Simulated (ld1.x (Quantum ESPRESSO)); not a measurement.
# Lu ultrasoft: all-electron and pseudo phase curves

ld1.x (Quantum ESPRESSO) 7.5 input, shortened:

```
&input
   title='Lu', zed=71., rel=1, dft='PBE', iswitch=3,
   config='[Xe] 4f14 5d0 6s0 6p0'
 /
 &inputp
   pseudotype=3, tm=.true., lloc=-1, rcloc=2.45,
   nlcc=.true., rcore=1.20,
   which_augfun='PSQ', rmatch_augfun_nc=.true.
 /
8
5S  1  0   2.00   0.00  1.50  1.60  0.0
6S  2  0   0.00   0.00  1.50  1.60  0.0
5P  2  1   6.00   0.00  2.70  2.85  0.0
6P  3  1   0.00   0.00  2.70  2.85  0.0
5D  3  2   0.00   0.00  2.10  2.50  0.0
5D  3  2   0.00  -1.55  2.10  2.50  0.0
4F  4  3  14.00   0.00  0.90  1.15  0.0
4F  4  3   0.00  -2.00  0.90  1.15  0.0
 &test
   configts(1)='4f14 5s2 5p6 5d0 6s0 6p0'
 /
```

The phase is arctan(r·u′/u) with u = r·R(r), unwrapped; energies in Ry, scanned from -8 to 5 Ry. A pole is an energy at which the radial function vanishes at the test radius. The pseudo phase is shifted by a multiple of π to meet the all-electron one at the reference energy, and phase errors are pseudo minus all-electron; the curves can meet again beyond the range given. Levels narrower than the energy grid can be missing from the lists of poles. n/a: not evaluated, since a narrow level or a reset projector energy made the automatic matching unsafe.

Q: For each channel, where are the poles, and over which energies does the pseudopotential scatter like the atom?

A:

```
channel  radius (bohr)  reference energy (Ry)  poles, all-electron       poles, pseudo  unbroken range about the reference energy with phases within 0.05 rad  phase error 1 Ry above the reference energy (rad)
      s           3.10                  -1.80         -6.44, -0.44        -6.44, -0.45                                                              below 1.5                                             -0.001
      p           3.10                  -1.33          -4.21, 0.82  -4.22, -0.04, 3.02                                                             below -0.6                                             -0.072
      d           3.10                  -1.84          -1.50, 3.05         -1.50, 3.46                                                              below 0.3                                             +0.000
      f           3.10                  -2.66                 1.24                1.28                                                                    n/a                                                n/a
```

Phases in the d channel:

```json
{"E (Ry)": "-8.00", "all-electron": "1.443", "pseudo": "1.443"}
{"E (Ry)": "-7.76", "all-electron": "1.440", "pseudo": "1.440"}
{"E (Ry)": "-7.52", "all-electron": "1.438", "pseudo": "1.438"}
{"E (Ry)": "-7.28", "all-electron": "1.435", "pseudo": "1.435"}
{"E (Ry)": "-7.04", "all-electron": "1.432", "pseudo": "1.432"}
{"E (Ry)": "-6.80", "all-electron": "1.428", "pseudo": "1.429"}
{"E (Ry)": "-6.56", "all-electron": "1.425", "pseudo": "1.425"}
{"E (Ry)": "-6.32", "all-electron": "1.421", "pseudo": "1.421"}
{"E (Ry)": "-6.08", "all-electron": "1.417", "pseudo": "1.417"}
{"E (Ry)": "-5.84", "all-electron": "1.413", "pseudo": "1.413"}
{"E (Ry)": "-5.60", "all-electron": "1.408", "pseudo": "1.408"}
{"E (Ry)": "-5.36", "all-electron": "1.402", "pseudo": "1.402"}
{"E (Ry)": "-5.12", "all-electron": "1.396", "pseudo": "1.396"}
{"E (Ry)": "-4.88", "all-electron": "1.389", "pseudo": "1.390"}
{"E (Ry)": "-4.64", "all-electron": "1.382", "pseudo": "1.382"}
{"E (Ry)": "-4.40", "all-electron": "1.373", "pseudo": "1.373"}
{"E (Ry)": "-4.16", "all-electron": "1.363", "pseudo": "1.363"}
{"E (Ry)": "-3.92", "all-electron": "1.351", "pseudo": "1.351"}
{"E (Ry)": "-3.68", "all-electron": "1.336", "pseudo": "1.336"}
{"E (Ry)": "-3.44", "all-electron": "1.318", "pseudo": "1.318"}
{"E (Ry)": "-3.20", "all-electron": "1.294", "pseudo": "1.294"}
{"E (Ry)": "-2.96", "all-electron": "1.260", "pseudo": "1.260"}
{"E (Ry)": "-2.72", "all-electron": "1.208", "pseudo": "1.208"}
{"E (Ry)": "-2.48", "all-electron": "1.111", "pseudo": "1.111"}
{"E (Ry)": "-2.24", "all-electron": "0.859", "pseudo": "0.859"}
{"E (Ry)": "-2.00", "all-electron": "-0.286", "pseudo": "-0.287"}
{"E (Ry)": "-1.76", "all-electron": "-1.325", "pseudo": "-1.325"}
{"E (Ry)": "-1.52", "all-electron": "-1.562", "pseudo": "-1.562"}
{"E (Ry)": "-1.28", "all-electron": "-1.667", "pseudo": "-1.667"}
{"E (Ry)": "-1.04", "all-electron": "-1.738", "pseudo": "-1.738"}
{"E (Ry)": "-0.80", "all-electron": "-1.802", "pseudo": "-1.802"}
{"E (Ry)": "-0.56", "all-electron": "-1.874", "pseudo": "-1.873"}
{"E (Ry)": "-0.32", "all-electron": "-1.969", "pseudo": "-1.966"}
{"E (Ry)": "-0.08", "all-electron": "-2.116", "pseudo": "-2.109"}
{"E (Ry)": "0.16", "all-electron": "-2.389", "pseudo": "-2.365"}
{"E (Ry)": "0.40", "all-electron": "-2.937", "pseudo": "-2.869"}
{"E (Ry)": "0.64", "all-electron": "-3.665", "pseudo": "-3.577"}
{"E (Ry)": "0.88", "all-electron": "-4.109", "pseudo": "-4.049"}
{"E (Ry)": "1.12", "all-electron": "-4.327", "pseudo": "-4.285"}
{"E (Ry)": "1.36", "all-electron": "-4.447", "pseudo": "-4.414"}
{"E (Ry)": "1.60", "all-electron": "-4.522", "pseudo": "-4.495"}
{"E (Ry)": "1.84", "all-electron": "-4.575", "pseudo": "-4.549"}
{"E (Ry)": "2.08", "all-electron": "-4.614", "pseudo": "-4.590"}
{"E (Ry)": "2.32", "all-electron": "-4.644", "pseudo": "-4.621"}
{"E (Ry)": "2.56", "all-electron": "-4.670", "pseudo": "-4.646"}
{"E (Ry)": "2.80", "all-electron": "-4.692", "pseudo": "-4.667"}
{"E (Ry)": "3.04", "all-electron": "-4.712", "pseudo": "-4.685"}
{"E (Ry)": "3.28", "all-electron": "-4.730", "pseudo": "-4.701"}
{"E (Ry)": "3.52", "all-electron": "-4.747", "pseudo": "-4.716"}
{"E (Ry)": "3.76", "all-electron": "-4.765", "pseudo": "-4.729"}
{"E (Ry)": "4.00", "all-electron": "-4.783", "pseudo": "-4.743"}
{"E (Ry)": "4.24", "all-electron": "-4.802", "pseudo": "-4.756"}
{"E (Ry)": "4.48", "all-electron": "-4.824", "pseudo": "-4.769"}
{"E (Ry)": "4.72", "all-electron": "-4.849", "pseudo": "-4.782"}
{"E (Ry)": "4.96", "all-electron": "-4.880", "pseudo": "-4.797"}
```

Cost: the calculation behind this took 1.2 s of wall time on one thread (processor not recorded).
